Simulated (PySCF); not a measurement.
A GIAO shielding run with PySCF 2.14.0 with density-fitted response routines (density fitting, scalar relativity only through the core potential, gas phase) on `C[Se](C)->[In]([CH3])([CH3])[CH3]`, C5H15InSe:

```
$ OMP_NUM_THREADS=1 python probes_run.py task.json out

{"job": {"kind": "nmr", "xc": "PBE0", "basis": {"default": "pcSseg-1", "In": "def2-TZVP"}}, "charge": 0, "multiplicity": 1}
In    -0.500363     0.093309    -1.160813
Se    -0.537951     0.157777     1.752945
C      0.981502     1.318951     2.072319
C      0.370824    -1.539028     1.987541
H      1.798674     1.061593     1.386501
H      1.304833     1.234495     3.118148
H      0.647908     2.346049     1.872887
H      1.231999    -1.598320     1.309036
H      0.686190    -1.655586     3.032537
H     -0.350973    -2.324148     1.727403
C      1.677526     0.228407    -1.354371
H      1.963429     0.046305    -2.402940
H      2.201464    -0.522621    -0.741277
H      2.050085     1.228089    -1.081966
C     -1.698526     1.879289    -1.522320
H     -1.891264     1.995009    -2.600853
H     -1.184029     2.788455    -1.175248
H     -2.672098     1.811333    -1.013510
C     -1.429594    -1.883895    -1.269438
H     -1.798512    -2.076045    -2.289411
H     -2.295434    -1.949445    -0.591472
H     -0.719731    -2.685023    -1.012721
```

Hardware: 1 thread of an Intel Xeon 6975P-C, shared host. The job also computes population analyses, field gradients.

**Question.** How large is the calculation?

**Answer.** 100 electrons, 251 basis functions and 1345 auxiliary functions.

**Question.** How long does it take, and how much memory does it need?

**Answer.** 61 s of wall time, with 14 SCF cycles and 5 response iterations; peak memory 1.5 GiB. Times on a shared host scatter by some tens of per cent.

**Question.** And these other runs on the same molecule and hardware: GIAO shielding at KT2/pcSseg-1 (def2-TZVP on In)?

**Answer.** KT2/pcSseg-1 (def2-TZVP on In): 251 functions, 94 s.
